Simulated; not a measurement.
Results of a calculation; reference values are marked as such.
Polarisability of the boron ion B2+, [He] 2s1, at imaginary frequency. Code: a radial shooting solver on a logarithmic mesh with Libxc functionals. Model: scalar-relativistic Kohn-Sham, LDA (Slater exchange, Perdew-Wang correlation), spin-polarised, spherical densities, finite nucleus; open shells are filled with parallel spins first; Fermi nuclear charge, rms radius 2.406 fm. Response by self-consistent Sternheimer equations with the Hartree and adiabatic LDA kernel, the relativistic mass of each level held fixed and spin-orbit coupling left out.

| w (hartree) | alpha1(iw) (bohr^3) | alpha2(iw) (bohr^5) |
|---|---|---|
| 0.00266 | 6.801 | 7.642 |
| 0.0143 | 6.779 | 7.640 |
| 0.0360 | 6.654 | 7.629 |
| 0.0697 | 6.282 | 7.594 |
| 0.118 | 5.503 | 7.507 |
| 0.186 | 4.321 | 7.316 |
| 0.280 | 3.010 | 6.939 |
| 0.413 | 1.905 | 6.266 |
| 0.605 | 1.136 | 5.201 |
| 0.892 | 0.6512 | 3.793 |
| 1.35 | 0.3552 | 2.323 |
| 2.12 | 0.1795 | 1.155 |
| 3.59 | 0.08164 | 0.4510 |
| 6.94 | 0.03154 | 0.1286 |
| 17.5 | 0.007521 | 0.02126 |

Static values: alpha1 = 6.802 bohr^3 (1.008 angstrom^3; uncoupled 8.043), alpha2 = 7.642 bohr^5, alpha3 = 32.11 bohr^7. C6 = 8.835, C8 = 79.46, triple-dipole C9 = 43.84 atomic units. One-pole (London) frequency 4 C6 / (3 alpha1^2) = 0.255 hartree, against 1.190 for minus the highest occupied eigenvalue.

Time and hardware: the run behind this took 0.12 s on one thread (processor not recorded).
